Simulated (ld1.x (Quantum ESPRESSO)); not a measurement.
curium (Cm): excitation energies, all-electron against TM

ld1.x (Quantum ESPRESSO) 7.5 input, shortened:

```
&input
   title='Cm', zed=96., rel=2, dft='PZ', iswitch=3,
   config='[Rn] 5f7 6d2 7s1 7p0', rel_dist='average'
 /
 &inputp
   pseudotype=2, tm=.true., lloc=0,
   nlcc=.true., new_core_ps=.true., rcore=0.80
 /
4
6P  2  1   6.00   0.00  2.80  2.80  0.0
6D  3  2   2.00   0.00  4.05  4.05  0.0
5F  4  3   7.00   0.00  1.15  1.15  0.0
6S  1  0   2.00   0.00  1.30  1.30  0.0
 &test
   configts(1)='5f7 6s2 6p6 6d2 7s1 7p0'
 /
```

Open shells are filled in proportion to 2j + 1 (rel_dist='average').

Occupied shells without a wave of their own: 7s. They enter only through the test configuration that unscreens the potential, and ld1.x also counts them in the model core charge.

Energies are relative to the spin-unpolarised reference configuration 5f7 6s2 6p6 6d2 7s1 7p0; without spin polarisation the order of configurations can differ from experiment.

ld1.x takes every shell without a wave as core, so the model core holds the 7s electrons as well and exchange and correlation see them twice. This cancels in the reference configuration, but the file is broken for other ones, and its errors say nothing about a proper core correction.

```
  valence configuration  charge  ΔE all-electron (eV)  error AE − PS (meV)
5f7 6s2 6p6 6d1 7s2 7p0       0                -2.574                  +75
5f7 6s2 6p6 6d1 7s1 7p0      +1                 4.817                  -47
5f7 6s2 6p6 6d1 7s0 7p0      +2                17.964                 -396
5f6 6s2 6p6 6d2 7s1 7p0      +1                11.298                  -91
5f7 6s2 6p6 6d2 7s0 7p0      +1                 6.995                 -173
5f6 6s2 6p6 6d1 7s2 7p0      +1                 9.868                 +167
5f7 6s2 6p6 6d0 7s2 7p1       0                -1.200                 +152
```

Levels in the configuration 5f6 6s2 6p6 6d1 7s2 7p0:

```csv
level,all-electron (eV),pseudo (eV)
5f j=5/2,-19.430,-19.348
5f j=7/2,-17.929,-17.849
6s j=1/2,-67.297,-67.163
6p j=1/2,-46.145,-46.171
6p j=3/2,-33.459,-33.485
6d j=3/2,-10.666,-10.524
6d j=5/2,-9.779,-9.669
7s j=1/2,-11.407,-11.561
```

A Bessel basis up to 400 Ry misses an occupied level by 0.89 Ry, so cutoffs and ghosts were not judged.

The calculation behind this took 3.2 s (wall time) on one thread (processor not recorded).
